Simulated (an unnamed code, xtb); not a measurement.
PBE-D3(BJ) against CCSD(T) for [PbH3]+, multiplicity 1. Each level is taken at its own relaxed geometries (xtb for GFN1-xTB, GFN2-xTB; the unnamed code for the rest; where no basis is named, def2-TZVP with def2 ECPs; correlated levels with the program's default frozen cores; DFT functionals carry a dispersion term only where D3 is named).

The structure compared is the lowest at CCSD(T) among those that both levels reach and that pass the checks made (modes over 15 cm⁻¹, clear bonding, no singlet with degenerate open orbitals and, where defined, T1 under 0.022 for singlets or 0.03 for open shells and <S²> within 0.1 of the pure value). Its geometry at CCSD(T):

```xyz
4

Pb     0.0000     0.0000     0.0000
H      1.7344     0.0000     0.0000
H     -0.8672     1.5020     0.0000
H     -0.8672    -1.5020     0.0000
```
Charge +1, spin multiplicity 1.

```csv
quantity,GFN1-xTB,GFN2-xTB,HF,PBE-D3(BJ),PBE0-D3(BJ),MP2,CCSD(T),PBE-D3(BJ) − CCSD(T)
mean Pb–H bond (Å),1.719,1.772,1.718,1.754,1.732,1.716,1.734,+0.019
highest mode (cm⁻¹),1946,1595,2083,1877,1971,2050,1965,-88
harmonic zero-point energy (kcal/mol),10.72,8.99,11.75,10.44,10.99,11.42,10.95,-0.52
```

The ab initio and DFT runs are restricted. Only some starts were tried; other isomers or loose complexes may lie lower. Modes are matched by rank, not by symmetry. 

CCSD(T) is a level with limits of its own, so these are differences from it and not errors. Differences are taken before rounding.
Spin–orbit coupling is left out, which matters for heavy atoms.
CCSD(T): Frozen orbitals beyond the core potentials: 4.
Bonds are judged by distance (1.2 times the sum of covalent radii, 1.32 for bridging hydrogen, 1.5 where pieces are held stiffly; atoms across a flat four-ring of two O, N, S or halogen bridges, and doubly bridged s-block atoms, are not joined).
